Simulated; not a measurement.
Species: the fermium ion Fm14+. Configuration: [Hg] 5f(5/2: 4, 7/2: 0) 6p(1/2: 2, 3/2: 0) (not the ground configuration).

Calculated with a radial shooting solver on a logarithmic mesh with Libxc functionals: Dirac Kohn-Sham, relativistic LDA (MacDonald-Vosko exchange, VWN5 correlation), spin-unpolarised, spherical densities, finite nucleus; Fermi nuclear charge, rms radius 5.89 fm (estimated from 0.836 A^(1/3) + 0.57 fm).

Energy parts (eV):
| part | energy |
|---|---|
| total | -944643.27 |
| kinetic | 1209690.82 |
| electron-nucleus | -2467173.89 |
| Hartree | 324779.35 |
| exchange-correlation | -11939.55 |

Orbitals (lengths in bohr, moments of r in powers of bohr; <r^-3> diverges for s and p1/2):
| orbital | occ. | eigenvalue (eV) | <r^-3> | <r^4> | small-component weight |
|---|---|---|---|---|---|
| 1s1/2 | 2 | -141230.1 | - | 1.267e-07 | 1.54e-01 |
| 2s1/2 | 2 | -27492.40 | - | 0.00001641 | 3.69e-02 |
| 2p1/2 | 2 | -26640.70 | - | 9.094e-06 | 3.72e-02 |
| 2p3/2 | 4 | -20896.17 | 47490 | 0.00001992 | 3.03e-02 |
| 3s1/2 | 2 | -7329.215 | - | 0.0005808 | 1.28e-02 |
| 3p1/2 | 2 | -6931.068 | - | 0.0004827 | 1.28e-02 |
| 3p3/2 | 4 | -5576.574 | 12230 | 0.0008520 | 1.08e-02 |
| 3d3/2 | 4 | -4950.453 | 2203 | 0.0005257 | 1.07e-02 |
| 3d5/2 | 6 | -4688.271 | 1610 | 0.0006149 | 1.02e-02 |
| 4s1/2 | 2 | -2151.936 | - | 0.01127 | 4.83e-03 |
| 4p1/2 | 2 | -1965.929 | - | 0.01118 | 4.74e-03 |
| 4p3/2 | 4 | -1596.845 | 3390 | 0.01850 | 3.94e-03 |
| 4d3/2 | 4 | -1302.674 | 584.4 | 0.01837 | 3.74e-03 |
| 4d5/2 | 6 | -1236.621 | 414.2 | 0.02097 | 3.55e-03 |
| 4f5/2 | 6 | -847.3721 | 108.0 | 0.01924 | 3.22e-03 |
| 4f7/2 | 8 | -828.8816 | 99.90 | 0.02048 | 3.15e-03 |
| 5s1/2 | 2 | -697.2851 | - | 0.1758 | 1.72e-03 |
| 5p1/2 | 2 | -619.3753 | - | 0.1995 | 1.62e-03 |
| 5p3/2 | 4 | -520.1738 | 914.6 | 0.3226 | 1.33e-03 |
| 5d3/2 | 4 | -404.0626 | 140.1 | 0.4478 | 1.14e-03 |
| 5d5/2 | 6 | -388.4701 | 98.43 | 0.5071 | 1.08e-03 |
| 6s1/2 | 2 | -289.3489 | - | 2.376 | 5.86e-04 |
| 6p1/2 | 2 | -259.9129 | - | 2.937 | 5.36e-04 |
| 5f5/2 | 4 | -253.0631 | 18.90 | 1.042 | 7.71e-04 |
| 5f7/2 | 0 | -249.9043 | 17.43 | 1.098 | 7.53e-04 |
| 6p3/2 | 0 | -232.4091 | 260.8 | 4.372 | 4.60e-04 |

The highest occupied level is 5f5/2 at -253.06 eV. Summed over all electrons, <r^2> = 21.89 bohr^2, which gives a Langevin (diamagnetic) susceptibility term of -17.3 x 10^-6 cm^3/mol. The electron density at the nucleus is 1.194e+07 e/bohr^3. The density falls to 0.001 e/bohr^3 at r = 2.27 bohr.

The calculation behind this took 0.25 s of wall time on one thread (processor not recorded).
